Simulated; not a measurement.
Species: W40+. Configuration: [Ar] 3d10 4s2 4p4. Method: non-relativistic Kohn-Sham, PBEsol, spin-polarised, spherical densities, point nucleus; open shells are filled with parallel spins first (spin-orbit coupling, left out, can overturn this in heavy ions); relativity is left out, which matters for an element this heavy; computed with a radial shooting solver on a logarithmic mesh with Libxc functionals.

Local quantities along the radius. ELF = 1/(1 + alpha^2) is the electron localisation function; alpha = (tau - tau_W)/tau_unif compares the Pauli kinetic energy density with that of the uniform gas (summed over spins); s = |grad rho|/(2 (3 pi^2)^(1/3) rho^(4/3)) is the reduced gradient; 4 pi r^2 rho is in e/bohr.

r (bohr)    ELF    alpha       s  4 pi r^2 rho
0.001237  0.999  0.02433  0.3838         4.652
0.001572  0.999  0.02601  0.3901         7.154
0.001999  0.999  0.02832  0.3982         10.85
0.002541  0.999  0.03156  0.4088         16.19
0.00323   0.999  0.03623  0.4224         23.63
0.004107  0.998  0.04319  0.4403         33.56
0.005263  0.997  0.05448  0.4645         46.49
0.00669   0.995  0.07256  0.4953         60.95
0.008505  0.989   0.1042  0.5352         75.66
0.01081   0.974   0.1637  0.5853         87.87
0.01374   0.926   0.2836  0.6425         94.49
0.01747   0.780   0.5308  0.6886         93.98
0.02221   0.513   0.9750  0.6713         88.92
0.02824   0.337    1.402  0.5262         86.76
0.0359    0.385    1.263  0.3341         95.48
0.04563   0.595   0.8259  0.2752         114.4
0.05801   0.728   0.6118  0.3463         129.0
0.07375   0.662   0.7149  0.4547         123.7
0.09375   0.416    1.185  0.4618         105.1
0.1192    0.372    1.300  0.2771         100.3
0.1515    0.634   0.7597  0.2409         112.6
0.1926    0.774   0.5409  0.4278         105.0
0.2468    0.567   0.8743  0.7339         63.17
0.3138    0.192    2.050  0.7064         32.13
0.3989    0.522   0.9572  0.4930         24.79
0.5071    0.852   0.4172   1.014         15.65
0.6446    0.724   0.6171   2.432         4.457
0.8195    0.157    2.317   7.117        0.4667
1.042     0.002    20.52   29.30       0.01459
1.324     0.000    496.6   191.2     0.0001031

On this mesh the ELF has minima near r = 0.032, 0.11, 0.31 bohr, which separate the shells, and maxima near 0.058 (0.73), 0.19 (0.77), 0.51 (0.85).

Timing: the run behind this took 0.12 s of wall time on one thread of Arm Neoverse V2. The host was shared with other jobs, which can slow a run.
